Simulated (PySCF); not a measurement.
## Electron correlation in V²⁺ (vanadium, charge +2)

[Ar] 3d2 4s1, high-spin 4F determinant (an excited configuration). All numbers are calculated (PySCF 2.14, scalar relativity by spin-free X2C-1e, in x2c-TZVPPall with one added diffuse shell each of s, p, d, f type (7s6p5d3f1g, 80 functions)). Frozen: [Ne]; 11 electrons correlated.

```json
{"level": "CCSD", "correlation energy (mhartree)": "-293.83"}
{"level": "(T)", "correlation energy (mhartree)": "-5.92"}
{"level": "CCSD(T)", "correlation energy (mhartree)": "-299.75"}
```

Diagnostics: T1 = 0.0064, D1 = 0.0223, largest double amplitude 0.028.

Cost of the coupled-cluster step: of the order of 29 core-seconds, for 11 correlated electrons.

Iterations:

```
CC2 = 0
CCSD nocc = (np.int64(7), np.int64(4)), nmo = (75, 75)
frozen orbitals [[0, 1, 2, 3, 4], [0, 1, 2, 3, 4]]
max_cycle = 100
direct = 0
conv_tol = 1e-08
conv_tol_normt = 1e-06
diis_space = 8
diis_start_cycle = 0
Init t2, MP2 energy = -0.268161455465483
Init E_corr(UCCSD) = -0.268161455466057
cycle = 1  E_corr(UCCSD) = -0.288621759133061  dE = -0.0204603037  norm(t1,t2) = 0.0322747
cycle = 2  E_corr(UCCSD) = -0.292685648488913  dE = -0.00406388936  norm(t1,t2) = 0.00834359
cycle = 3  E_corr(UCCSD) = -0.29388627321522  dE = -0.00120062473  norm(t1,t2) = 0.00290906
cycle = 4  E_corr(UCCSD) = -0.293844883791959  dE = 4.13894233e-05  norm(t1,t2) = 0.00045971
cycle = 5  E_corr(UCCSD) = -0.293821593806003  dE = 2.3289986e-05  norm(t1,t2) = 0.000203583
cycle = 6  E_corr(UCCSD) = -0.29382973217688  dE = -8.13837088e-06  norm(t1,t2) = 6.37385e-05
cycle = 7  E_corr(UCCSD) = -0.293829773519529  dE = -4.13426489e-08  norm(t1,t2) = 8.77273e-06
cycle = 8  E_corr(UCCSD) = -0.293829676610626  dE = 9.69089022e-08  norm(t1,t2) = 2.21675e-06
cycle = 9  E_corr(UCCSD) = -0.293829700163275  dE = -2.35526482e-08  norm(t1,t2) = 5.5003e-07
cycle = 10  E_corr(UCCSD) = -0.293829700254771  dE = -9.1496144e-11  norm(t1,t2) = 1.22417e-07
UCCSD converged
E(UCCSD) = -947.5270695167685  E_corr = -0.2938297002547707
UCCSD(T) correction = -0.00592088026960683
```

This basis was not built for core-valence correlation, so the inner-shell part is incomplete.
